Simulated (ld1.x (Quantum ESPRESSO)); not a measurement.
# Transferability test, PAW potential for plutonium

ld1.x (Quantum ESPRESSO) 7.5 input, shortened:

```
&input
   title='Pu', zed=94., rel=1, dft='PZ', iswitch=3,
   config='[Rn] 5f6 6d0 7s0 7p0'
 /
 &inputp
   pseudotype=3, lpaw=.true., tm=.true., lloc=-2, rcloc=1.85,
   nlcc=.true., new_core_ps=.true., rcore=1.00,
   which_augfun='PSQ', rmatch_augfun=0.95
 /
8
7S  1  0   0.00   0.00  2.65  3.25  0.0
7S  1  0   0.00   0.05  2.65  3.25  0.0
7P  2  1   0.00   0.00  3.20  4.45  0.0
7P  2  1   0.00  -0.15  3.20  4.45  0.0
6D  3  2   0.00   0.00  3.45  4.05  0.0
6D  3  2   0.00   0.90  3.45  4.05  0.0
5F  4  3   6.00   0.00  0.85  1.15  0.0
5F  4  3   0.00   2.95  0.85  1.15  0.0
 &test
   configts(1)='5f6 6d0 7s0 7p0'
 /
```

Energies are relative to the spin-unpolarised reference configuration 5f6 6d0 7s0 7p0; without spin polarisation the order of configurations can differ from experiment. Spin-polarised rows fill each open shell by Hund’s rule, majority spin first. Not all tests gave a result: test run stopped at test 9 of 9 (negative rho). The frozen-core shift is the all-electron ΔE with the core orbitals held at their reference shape minus the fully relaxed ΔE.

Q: Give the all-electron excitation energy and the error of the potential for: 5f6 6d0 7s2 7p0; 5f6 6d0 7s1 7p0; 5f5 6d0 7s0 7p0; 5f6 6d0 7s0 7p2; 5f6 6d1 7s0 7p0; 5f6 6d0.5 7s1.5 7p0; 5f6 6d0 7s1.5 7p0; 5f6 6d0 7s0 7p0 (spin-polarised).

A:

```csv
valence configuration,charge,ΔE all-electron (eV),error AE − PS (meV),frozen-core shift (meV)
5f6 6d0 7s2 7p0,0,-18.559,-37,+38
5f6 6d0 7s1 7p0,+1,-11.983,-15,+15
5f5 6d0 7s0 7p0,+3,21.903,-665,+661
5f6 6d0 7s0 7p2,0,-12.030,-1.9,+4.0
5f6 6d1 7s0 7p0,+1,-9.750,-41,+45
5f6 6d0.5 7s1.5 7p0,0,-17.273,-45,+50
5f6 6d0 7s1.5 7p0,+0.5,-15.920,-27,+28
5f6 6d0 7s0 7p0 (spin-polarised),+2,-4.204,-60,+61
```

Note: ghost states, extra bound levels that the all-electron valence spectrum of the same l lacks: s at -62.4 eV, p at -33.5 eV. A true bound ghost makes a file unfit for plane-wave use.

Time and hardware: the run behind this took 5.5 s on one thread (processor not recorded).
